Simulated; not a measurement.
`CO[SiH](N)[SiH3]` + `F/C=C/Br` → `CO[SiH](N)F` + `[SiH3]/C=C/Br`  (formal exchange of groups at the Si–Si bond)

Calculated with an electronic-structure code (gas phase, PBE0-D4/def2-TZVP geometries, no zero-point term in ΔE). CCSD(T)/CBS adds triple-zeta CCSD(T) − MP2 to the extrapolated MP2 energy (def2 sets, frozen cores). Double bonds are as drawn, so ΔE can hold a change between cis and trans. Functionals use def2-TZVPP. For Br outer-core shells are correlated without core-valence functions, which leaves a few kJ/mol of doubt a bond. Scalar relativity is left out up to krypton. Each species was taken in one conformer, which may not be the lowest.

`CO[SiH](N)[SiH3]`:

```xyz
14

C     0.781   -1.671    0.949
O     1.265   -0.354    0.872
Si    0.386    0.892    0.242
N    -1.041    1.318    1.082
Si   -0.308    0.390   -1.946
H     1.577   -2.310    1.335
H    -0.081   -1.745    1.622
H     0.483   -2.053   -0.037
H     1.329    2.032    0.325
H    -1.927    0.878    0.900
H    -1.027    1.786    1.973
H    -0.539    1.641   -2.718
H     0.694   -0.434   -2.676
H    -1.593   -0.371   -1.923
```

`F/C=C/Br`:

```xyz
6

F    -0.730   -0.014    1.690
C    -0.544   -0.223    0.386
C     0.524    0.250   -0.226
Br    0.797   -0.036   -2.054
H    -1.337   -0.797   -0.077
H     1.290    0.819    0.281
```

`CO[SiH](N)F`:

Cartesian coordinates in Å:
```
C -0.147 0.652 1.789
O -0.585 0.090 0.571
Si 0.391 -0.420 -0.625
N -0.577 -0.601 -1.992
F 1.557 0.672 -0.767
H 0.572 1.459 1.623
H 0.317 -0.107 2.429
H -1.017 1.056 2.308
H 1.101 -1.685 -0.342
H -0.295 -1.161 -2.777
H -1.316 0.043 -2.218
```

`[SiH3]/C=C/Br`:

Z-matrix (Å, degrees):
```
Si
C 1 1.861
H 1 1.487 2 110.4
H 1 1.486 2 108.7 3 120.3
H 1 1.487 2 110.4 3 -119.4
C 2 1.324 1 121.1 3 -120.3
H 2 1.087 1 120.0 3 59.7
Br 6 1.886 2 124.0 1 -180.0
H 6 1.083 2 124.4 1 -0.0
```

**Question.** Is it downhill or uphill in electronic energy at CCSD(T)/CBS, and by how much? (An estimate is asked.)

**Answer.** The calculation gave: Downhill: ΔE = -2.77 eV.

**Question.** What do these levels give: r2SCAN-D4, PBE0-D4, PBE, CCSD/def2-TZVPP, CCSD(T)/def2-TZVPP, CCSD/CBS(def2)? (Best estimate.)

**Answer.** Computed: r2SCAN-D4 -2.63, PBE0-D4 -2.48, PBE -2.37, CCSD/def2-TZVPP -2.75, CCSD(T)/def2-TZVPP -2.72, CCSD/CBS(def2) -2.81 eV.

Largest T1 diagnostic among the species: 0.012.

From PBE to PBE0 (25 % exact exchange), in def2-TZVPP and without D4, ΔE moves by −0.13 eV. The D4 term adds +0.03 eV with B3LYP and +0.02 eV with PBE0; it sums over pairs of atoms, weighted by their polarisabilities, and B3LYP, whose exchange is more repulsive, gets the larger term.

B3LYP here is the variant with VWN-RPA as its local correlation; programs differ in this.

Wall-clock times of runs on species here (6 to 14 atoms): PBE0-D4/def2-TZVPP single point (4 runs), 1.5 to 4.4 s each on 2 to 4 threads, plus one NVIDIA H100 GPU for one of the runs; r2SCAN-D4/def2-TZVPP single point (4 runs), 2.6 to 7 s each on 2 to 4 threads, plus one NVIDIA H100 GPU for one of the runs; PBE0-D4/def2-TZVP relaxation (4 runs), 24 to 40 s each on 2 to 4 threads, plus one NVIDIA H100 GPU for one of the runs; CCSD(T)/def2-TZVPP single point (4 runs), 3.6 s to 2.8 min each on 2 to 4 threads, plus one NVIDIA H100 GPU for one of the runs; PBE0-D4/def2-TZVP vibrational analysis (2 runs), 87 to 92 s each on 2 to 4 threads. They ran on various AMD EPYC and Arm Neoverse processors (where recorded). Some hosts and some GPUs were shared, and the program was a development build.
